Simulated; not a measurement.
Results of a calculation; reference values are marked as such.
All-electron atom: Ni I in [Ar] 3d8 4s2 (the NIST ground configuration). Level of theory: Dirac Kohn-Sham, SOGGA, spin-unpolarised, spherical densities, point nucleus; open shells fill j = l - 1/2 first (a radial shooting solver on a logarithmic mesh with Libxc functionals).

Normalised radial functions P(r) = r R(r) (large component), r in bohr:

```
   r/bohr * 3s1/2, o 3d5/2 (the largest magnitude, 1.3, reaches the edge; | marks zero, & curves that meet)
 0.006105                             o   *
 0.006994                             o   *
 0.008013                             o    *
  0.00918                             o    *
  0.01052                             o     *
  0.01205                             o     *
  0.01381                             o      *
  0.01582                             o      *
  0.01812                             o       *
  0.02076                             o       *
  0.02379                             o       *
  0.02725                             o       *
  0.03122                             o       *
  0.03577                             o       *
  0.04098                             o      *
  0.04695                             o     *
  0.05379                             o   *
  0.06163                             |o*
   0.0706                             *o
  0.08089                          *  |o
  0.09267                       *     | o
   0.1062                    *        | o
   0.1216                  *          |  o
   0.1405                *            |   o
   0.1609               *             |    o
   0.1844               *             |      o
   0.2113                 *           |       o
    0.242                    *        |         o
   0.2773                         *   |           o
   0.3177                             |  *          o
    0.364                             |         *     o
    0.417                             |               * o
   0.4777                             |                  o  *
   0.5473                             |                   o    *
   0.6271                             |                   o      *
   0.7184                             |                   o     *
   0.8231                             |                  o    *
    0.943                             |                 o *
     1.08                             |              *o
    1.238                             |          *  o
    1.418                             |      *    o
    1.625                             |   *     o
    1.861                             | *     o
    2.133                             |*    o
    2.443                             *    o
    2.799                             *   o
    3.207                             *  o
    3.674                             * o
    4.209                             *o
    4.823                             *o
    5.525                             &
     6.33                             &
    7.252                             &
    8.309                             &
    9.519                             &
```

3s1/2: eigenvalue -110.65 eV, 2 radial nodes at r = 0.0703, 0.300 bohr, <r> = 0.741 bohr, 90 % of the charge inside 1.11 bohr. 3d5/2: eigenvalue -8.674 eV, 0 radial nodes, <r> = 1.01 bohr, 90 % of the charge inside 1.80 bohr.

Cost: the calculation behind this took 0.15 s (wall time) on one thread of Arm Neoverse N1. The host was shared with other jobs.
